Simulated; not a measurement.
Isolated molecules relaxed with PBE0-D4/def2-TZVP; ΔE leaves out vibrations. CBS: MP2 limit from def2 TZ/QZ plus the TZ coupled-cluster correction, frozen cores. Functionals use def2-TZVPP. B3LYP here is the variant with VWN-RPA as its local correlation; programs differ in this. For Ge outer-core shells are correlated without core-valence functions, which leaves a few kJ/mol of doubt a bond. Scalar relativity is left out up to krypton. One conformer a species, not always the lowest.

`C#C[O][GeH2][SiH3]` + `CNCN` → `C#CN(C)CN` + `[OH][GeH2][SiH3]`  (substitution at a C–O bond)

| level | ΔE (kcal/mol) | difference from CCSD(T)/CBS |
| --- | --- | --- |
| PBE-D4 | -8.5 | 1.0 |
| r2SCAN-D4 | -9.0 | 0.5 |
| PBE0-D4 | -8.7 | 0.8 |
| ωB97X-V | -8.4 | 1.1 |
| B2PLYP | -9.3 | 0.2 |
| PBE | -8.6 | 0.9 |
| B3LYP | -8.7 | 0.8 |
| HF/def2-TZVPP | -8.4 | 1.1 |
| MP2/def2-TZVPP | -10.6 | -1.1 |
| SCS-MP2/def2-TZVPP | -9.9 | -0.4 |
| CCSD/def2-TZVPP | -9.1 | 0.4 |
| HF/def2-QZVPP | -8.4 | 1.1 |
| MP2/def2-QZVPP | -10.8 | -1.3 |
| HF/CBS(def2) | -8.4 | 1.1 |
| MP2/CBS(def2) | -10.9 | -1.4 |
| CCSD/CBS(def2) | -9.4 | 0.1 |
| CCSD(T)/CBS | -9.5 | 0 |

Largest T1 diagnostic among the species: 0.013.

In def2-TZVPP, CCSD(T) changes the Hartree–Fock value by −0.9 kcal/mol (the triples alone add −0.1 kcal/mol) and MP2 changes it by −2.2 kcal/mol.

CCSD(T)/CBS has its own doubt, a few kJ/mol and more with outer-core shells, so smaller differences from it don't rank the levels.

Wall-clock times of runs on species here (9 to 14 atoms): PBE-D4/def2-TZVPP single point (4 runs), 1.7 to 3.9 s each; r2SCAN-D4/def2-TZVPP single point (4 runs), 3 to 7 s each; MP2/def2-QZVPP single point (4 runs), 21 to 36 s each; CCSD(T)/def2-TZVPP single point (4 runs), 45 s to 16 min each. They ran on 2 to 4 threads of Arm Neoverse V1 or Arm Neoverse V2 (where recorded). Some hosts were shared, and the program was a development build.
